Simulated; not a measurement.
**Nudged elastic band run: Cl3GeH3O**

input.yaml

```yaml
crystal:
  periodic: [false, false, false]
  atoms:
    - { symbol: Ge, position_ang: [-0.218319, -0.286053, -0.066414] }
    - { symbol: Cl, position_ang: [-0.347265, -0.391692, 2.076213] }
    - { symbol: Cl, position_ang: [1.848712, -0.370331, -0.644636] }
    - { symbol: Cl, position_ang: [-1.152401, 1.473809, -0.804568] }
    - { symbol: H, position_ang: [-0.916761, -1.518206, -0.638368] }
    - { symbol: O, position_ang: [1.431691, 2.245419, 1.293855] }
    - { symbol: H, position_ang: [2.188774, 1.757567, 0.949981] }
    - { symbol: H, position_ang: [1.208369, 1.768187, 2.101236] }
basis:
  gaussian: { orbitals: def2-SVP }
hamiltonian:
  xc: pbe0
neb:
  order_check: false
  images: 7
  f_tol: 0.03
  max_iterations: 60
  final_atoms:
    - { symbol: Ge, position_ang: [0.45812433, 0.21984307, -0.3671554] }
    - { symbol: Cl, position_ang: [-0.57196652, 0.43112118, 3.33465511] }
    - { symbol: Cl, position_ang: [1.88316746, -0.26019046, -1.89251523] }
    - { symbol: Cl, position_ang: [-0.95020469, 1.59164641, -1.21181732] }
    - { symbol: H, position_ang: [-0.20254349, -1.01991614, 0.21311173] }
    - { symbol: O, position_ang: [1.31378429, 1.03181568, 0.95652219] }
    - { symbol: H, position_ang: [1.73906389, 1.86284938, 0.70980431] }
    - { symbol: H, position_ang: [0.37337472, 0.82153089, 2.52469361] }
  initial_path:
    images:
      - { positions_ang: [[-0.218319, -0.286053, -0.066414], [-0.347265, -0.391692, 2.076213], [1.848712, -0.370331, -0.644636], [-1.152401, 1.473809, -0.804568], [-0.916761, -1.518206, -0.638368], [1.431691, 2.245419, 1.293855], [2.188774, 1.757567, 0.949981], [1.208369, 1.768187, 2.101236]] }
      - { positions_ang: [[-0.16328456, -0.21881879, -0.04540762], [-0.25963197, -0.27931894, 2.20378949], [1.91025602, -0.28553079, -0.66417057], [-1.126987, 1.54742855, -0.79679518], [-0.86854353, -1.46341598, -0.59402957], [1.3442322, 2.0946423, 1.12578793], [2.10663145, 1.65514657, 1.01097926], [1.10012739, 1.62856709, 2.02714526]] }
      - { positions_ang: [[-0.10825012, -0.15158457, -0.02440124], [-0.17199895, -0.16694589, 2.33136598], [1.97180004, -0.20073058, -0.68370514], [-1.101573, 1.62104809, -0.78902236], [-0.82032606, -1.40862597, -0.54969115], [1.25677341, 1.9438656, 0.95772086], [2.0244889, 1.55272615, 1.07197753], [0.99188577, 1.48894717, 1.95305452]] }
      - { positions_ang: [[-0.05321568, -0.08435036, -0.00339486], [-0.08436592, -0.05457283, 2.45894247], [2.03334407, -0.11593037, -0.70323972], [-1.076159, 1.69466764, -0.78124954], [-0.77210859, -1.35383595, -0.50535272], [1.16931461, 1.7930889, 0.78965379], [1.94234635, 1.45030572, 1.13297579], [0.88364416, 1.34932726, 1.87896378]] }
      - { positions_ang: [[0.00181876, -0.01711614, 0.01761152], [0.00326711, 0.05780022, 2.58651896], [2.09488809, -0.03113016, -0.72277429], [-1.050745, 1.76828718, -0.77347672], [-0.72389112, -1.29904593, -0.46101429], [1.08185581, 1.6423122, 0.62158672], [1.8602038, 1.3478853, 1.19397405], [0.77540254, 1.20970734, 1.80487304]] }
      - { positions_ang: [[0.11589515, 0.04212366, -0.07858021], [-0.1405413, 0.15113046, 2.773553], [2.04195793, -0.08839524, -1.01520952], [-1.02560992, 1.72412699, -0.88306187], [-0.59355421, -1.22926349, -0.29248278], [1.13983793, 1.48968807, 0.70532059], [1.82991883, 1.47662632, 1.07293162], [0.67489559, 1.11266323, 1.98482818]] }
      - { positions_ang: [[0.22997155, 0.10136347, -0.17477194], [-0.28434971, 0.2444607, 2.96058704], [1.98902778, -0.14566031, -1.30764476], [-1.00047485, 1.6799668, -0.99264702], [-0.4632173, -1.15948104, -0.12395128], [1.19782005, 1.33706394, 0.78905446], [1.79963385, 1.60536734, 0.95188918], [0.57438863, 1.01561911, 2.16478333]] }
      - { positions_ang: [[0.34404794, 0.16060327, -0.27096367], [-0.42815812, 0.33779094, 3.14762107], [1.93609762, -0.20292539, -1.60008], [-0.97533977, 1.63580661, -1.10223217], [-0.33288039, -1.08969859, 0.04458023], [1.25580217, 1.18443981, 0.87278833], [1.76934887, 1.73410836, 0.83084674], [0.47388168, 0.918575, 2.34473847]] }
      - { positions_ang: [[0.45812433, 0.21984307, -0.3671554], [-0.57196652, 0.43112118, 3.33465511], [1.88316746, -0.26019046, -1.89251523], [-0.95020469, 1.59164641, -1.21181732], [-0.20254349, -1.01991614, 0.21311173], [1.31378429, 1.03181568, 0.95652219], [1.73906389, 1.86284938, 0.70980431], [0.37337472, 0.82153089, 2.52469361]] }
```

Launched with:

```bash
$ dft run input.yaml --threads 4 --pin off --max-ram 5120MiB --backend cpu --events-out ev --progress --plain --runs-dir out
```

Output, in part (warnings, iteration lines, the closing report on the highest movable image, with atoms numbered from 0):

```
NEB end point (image 0): max|allowed force component| = 7.588e-3 eV/Å (the criterion of neb.relax_end_points is 1.000e-2)
NEB end point (image 8): max|allowed force component| = 1.591e-2 eV/Å (the criterion of neb.relax_end_points is 1.000e-2)
NEB iter   1: max|band force component| = 4.240e1 eV/Å  barrier→ = 6.2265 eV  barrier← = 6.0526 eV  Δτ_max = 0.2000 Å  (245 SCF iters)
NEB iter   2: max|band force component| = 3.909e0 eV/Å  barrier→ = 1.6494 eV  barrier← = 1.4755 eV  Δτ_max = 0.2000 Å  (230 SCF iters)
NEB iter   3: max|band force component| = 2.311e0 eV/Å  barrier→ = 1.0476 eV  barrier← = 0.8737 eV  Δτ_max = 0.2000 Å  (216 SCF iters)
NEB iter   4: max|band force component| = 6.563e-1 eV/Å  barrier→ = 0.9307 eV  barrier← = 0.7568 eV  Δτ_max = 0.1657 Å  (204 SCF iters)
NEB iter   5: max|band force component| = 9.533e-1 eV/Å  barrier→ = 0.9717 eV  barrier← = 0.7977 eV  Δτ_max = 0.0823 Å  (205 SCF iters)
NEB iter   6: max|band force component| = 4.132e-1 eV/Å  barrier→ = 0.8873 eV  barrier← = 0.7134 eV  CI = image 4  Δτ_max = 0.0719 Å  (199 SCF iters)
NEB iter   7: max|band force component| = 1.910e-1 eV/Å  barrier→ = 0.8763 eV  barrier← = 0.7024 eV  CI = image 4  Δτ_max = 0.1577 Å  (196 SCF iters)
NEB iter   8: max|band force component| = 1.421e-1 eV/Å  barrier→ = 0.8439 eV  barrier← = 0.6700 eV  CI = image 4  Δτ_max = 0.1634 Å  (201 SCF iters)
NEB iter   9: max|band force component| = 1.715e-1 eV/Å  barrier→ = 0.8092 eV  barrier← = 0.6353 eV  CI = image 4  Δτ_max = 0.0820 Å  (201 SCF iters)
NEB iter  10: max|band force component| = 1.606e-1 eV/Å  barrier→ = 0.7929 eV  barrier← = 0.6190 eV  CI = image 4  Δτ_max = 0.0818 Å  (201 SCF iters)
NEB iter  11: max|band force component| = 1.515e-1 eV/Å  barrier→ = 0.7787 eV  barrier← = 0.6048 eV  CI = image 4  Δτ_max = 0.0817 Å  (202 SCF iters)
NEB iter  12: max|band force component| = 1.135e-1 eV/Å  barrier→ = 0.7677 eV  barrier← = 0.5938 eV  CI = image 4  Δτ_max = 0.0818 Å  (202 SCF iters)
NEB iter  13: max|band force component| = 1.412e-1 eV/Å  barrier→ = 0.7634 eV  barrier← = 0.5895 eV  CI = image 4  Δτ_max = 0.0390 Å  (204 SCF iters)
NEB iter  14: max|band force component| = 7.949e-2 eV/Å  barrier→ = 0.7633 eV  barrier← = 0.5894 eV  CI = image 4  Δτ_max = 0.0412 Å  (208 SCF iters)
NEB iter  15: max|band force component| = 5.498e-2 eV/Å  barrier→ = 0.7630 eV  barrier← = 0.5890 eV  CI = image 4  Δτ_max = 0.0410 Å  (184 SCF iters)
NEB iter  16: max|band force component| = 2.992e-2 eV/Å  barrier→ = 0.7628 eV  barrier← = 0.5889 eV  CI = image 4  Δτ_max = 0.0000 Å  (370 SCF iters)
Total energy: -96142.67952813 eV, -3533.1783048099 hartree
Atom 0 at     0.225131     0.249940    -0.070220 Å, force    -0.000793     0.000300     0.004379 eV/Å
Atom 1 at    -0.822298     0.446826     2.390044 Å, force    -0.004283    -0.003595     0.002470 eV/Å
Atom 2 at     1.807078     0.191154    -1.574028 Å, force     0.001339    -0.001608     0.001772 eV/Å
Atom 3 at    -1.271651     1.491831    -0.915415 Å, force     0.002918     0.000255    -0.000233 eV/Å
Atom 4 at    -0.038364    -1.220402     0.199628 Å, force    -0.000691    -0.000591    -0.004303 eV/Å
Atom 5 at     1.282971     1.302091     1.106867 Å, force    -0.001877    -0.010711     0.031648 eV/Å
Atom 6 at     2.235829     1.120499     1.127322 Å, force     0.002493     0.005360    -0.020783 eV/Å
Atom 7 at     0.624103     1.096762     2.003102 Å, force     0.000894     0.010589    -0.014950 eV/Å
Dipole moment:     0.619146    -0.115820     0.014986 e Å
```

The forces met the threshold. A vibrational analysis at the climbing image gives one clearly imaginary mode, 380i cm⁻¹: a first-order saddle point. The orbitals stay closed-shell, which can raise the energy where a bond breaks towards radicals; this wasn't checked here.

Final band (atoms are numbered from 1 in the order of the input):

```json
{"image": "0", "path coordinate (Å)": "0.00", "energy (eV)": "0.00", "Ge1–Cl2 (Å)": "2.15", "O6–H8 (Å)": "0.96", "Ge1–O6 (Å)": "3.31"}
{"image": "1", "path coordinate (Å)": "0.70", "energy (eV)": "0.10", "Ge1–Cl2 (Å)": "2.18", "O6–H8 (Å)": "0.97", "Ge1–O6 (Å)": "2.65"}
{"image": "2", "path coordinate (Å)": "1.40", "energy (eV)": "0.33", "Ge1–Cl2 (Å)": "2.23", "O6–H8 (Å)": "0.97", "Ge1–O6 (Å)": "2.28"}
{"image": "3", "path coordinate (Å)": "2.10", "energy (eV)": "0.50", "Ge1–Cl2 (Å)": "2.31", "O6–H8 (Å)": "0.98", "Ge1–O6 (Å)": "2.08"}
{"image": "4", "path coordinate (Å)": "2.81", "energy (eV)": "0.76", "Ge1–Cl2 (Å)": "2.68", "O6–H8 (Å)": "1.13", "Ge1–O6 (Å)": "1.90"}
{"image": "5", "path coordinate (Å)": "3.35", "energy (eV)": "0.40", "Ge1–Cl2 (Å)": "3.07", "O6–H8 (Å)": "1.54", "Ge1–O6 (Å)": "1.81"}
{"image": "6", "path coordinate (Å)": "3.89", "energy (eV)": "0.23", "Ge1–Cl2 (Å)": "3.49", "O6–H8 (Å)": "1.78", "Ge1–O6 (Å)": "1.78"}
{"image": "7", "path coordinate (Å)": "4.44", "energy (eV)": "0.18", "Ge1–Cl2 (Å)": "3.73", "O6–H8 (Å)": "1.84", "Ge1–O6 (Å)": "1.77"}
{"image": "8", "path coordinate (Å)": "4.98", "energy (eV)": "0.17", "Ge1–Cl2 (Å)": "3.85", "O6–H8 (Å)": "1.84", "Ge1–O6 (Å)": "1.77"}
```

Time of the run: 4.3 min on 4 threads of Arm Neoverse V2, with other jobs on the host, peak memory 0.31 GiB.
